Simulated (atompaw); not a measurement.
## PBEsol PAW (atompaw) dataset for Tl (Z = 81), scalar-relativistic all-electron reference.

thallium (Tl), PAW, made with atompaw 4.2.0.5 (PBEsol, scalar-relativistic). Core [Xe], reference 4f14 5d10 6s2 6p1. Waves: 6s (bound); 6s channel at 0.95 Ry; 6p (bound); 6p channel at 4.1 Ry; 5d (bound); 5d channel at 0.75 Ry; 4f (bound); 4f channel at -7.2 Ry. Local part: troulliermartins scheme with l = 4 at 0 Ry, radius 2.10 bohr. Core correction: smooth core density matched at 2.15 bohr. Augmentation charge: sinc compensation charge, radius 2.60 bohr; PAW radius 2.85 bohr; waves and projectors: bloechl.

All-electron outer shells of the reference configuration (PBEsol, scalar-relativistic, ld1.x):

| shell | level (eV) | outermost node (bohr) | outermost maximum (bohr) |
| --- | --- | --- | --- |
| 5s | -131.04 | 0.46 | 0.80 |
| 4f | -114.08 | – | 0.36 |
| 5p | -76.09 | 0.50 | 0.90 |
| 5d | -15.48 | 0.53 | 1.11 |
| 6s | -9.60 | 1.04 | 2.08 |
| 6p | -2.36 | 1.23 | 2.91 |

What the tests gave:

* Cutoffs needed: 45 Ry and 60 Ry (the cutoffs (Ry, on a coarse ladder) from which the occupation-weighted sum of valence levels, in a spherical-Bessel basis at the reference potential, stays within 10 and 1 mRy of its value at 400 Ry)
* Ghost test: ghost state, extra bound levels that the all-electron valence spectrum of the same l lacks: s at -46.8 eV; a true bound ghost makes a file unfit for plane-wave use (spherical-Bessel basis up to 400 Ry, 20 bohr box)
* Lowest eigenvalue of the overlap operator: 0.08 (f channel)
* Overlap eigenvalues printed by atompaw (projector basis): 0.0132, 0.07, 0.124, 1.09, 1.69, 1.87, 2.67, 2.34e+04
* Share of each valence orbital outside the PAW sphere: 6s 28 %, 6p 69 %, 5d 2 %, 4f 0 %

Generation and tests took about 9.9 s on one core of a shared server CPU.
